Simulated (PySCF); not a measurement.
These are B3LYP-D3(BJ)/def2-TZVP in PySCF 2.14.0 values and carry that method's errors. Gas-phase values, no solvent. 

Reference species (SMILES): `[O+][SiH3]` (charge +1, multiplicity 3).

```yaml
highest_occupied_spin_orbital: -17.40 eV
```

Changed species: `[O+][AlH2]` (O, X = AlH2, multiplicity 3; the reference has O, X = silyl, multiplicity 3).

Question: What does the change do to the highest occupied spin orbital?

Answer: the highest occupied spin orbital goes up by 1.49 eV, to -15.91 eV.
